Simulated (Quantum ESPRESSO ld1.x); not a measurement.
Results of a calculation; reference values are marked as such.
Cm5+, 91 electrons, occupied as [Rn] 5f5. Level of theory: Dirac Kohn-Sham, revPBE, spin-unpolarised, spherical densities, point nucleus; open shells fill j = l - 1/2 first (ld1.x of Quantum ESPRESSO 7.5).

Unscreened Slater integrals over Kohn-Sham orbitals (hartree). Large and small components are both included. Empty in this configuration: 5f7/2.

F0(5f5/2,5f5/2): 0.82403
F2(5f5/2,5f5/2): 0.41641
F4(5f5/2,5f5/2): 0.27404
F0(5f5/2,6p3/2): 0.63607
F2(5f5/2,6p3/2): 0.27656
G2(5f5/2,6p3/2): 0.16255
G4(5f5/2,6p3/2): 0.12457
F0(5f5/2,6p1/2): 0.69627
G2(5f5/2,6p1/2): 0.22786
F0(5f5/2,6s1/2): 0.73740
G3(5f5/2,6s1/2): 0.22589
F0(5f5/2,5f7/2): 0.81592
F2(5f5/2,5f7/2): 0.41219
F4(5f5/2,5f7/2): 0.27116
G2(5f5/2,5f7/2): 0.41162
G4(5f5/2,5f7/2): 0.27085
G6(5f5/2,5f7/2): 0.19955
F0(6p3/2,6p3/2): 0.55717
F2(6p3/2,6p3/2): 0.30776
F0(6p3/2,6p1/2): 0.58916
G2(6p3/2,6p1/2): 0.30368
F0(6p3/2,6s1/2): 0.60865
G1(6p3/2,6s1/2): 0.36204
F0(6p3/2,5f7/2): 0.63291
F2(6p3/2,5f7/2): 0.27902
G2(6p3/2,5f7/2): 0.16888
G4(6p3/2,5f7/2): 0.12864
F0(6p1/2,6p1/2): 0.63089
F0(6p1/2,6s1/2): 0.65707
G1(6p1/2,6s1/2): 0.45495
F0(6p1/2,5f7/2): 0.69200
G4(6p1/2,5f7/2): 0.17245
F0(6s1/2,6s1/2): 0.68806
F0(6s1/2,5f7/2): 0.73224
G3(6s1/2,5f7/2): 0.23007
F0(5f7/2,5f7/2): 0.80807
F2(5f7/2,5f7/2): 0.40833
F4(5f7/2,5f7/2): 0.26859
F6(5f7/2,5f7/2): 0.19785

Cost: the calculation behind this needed 1 s of wall time on one thread (processor not recorded).
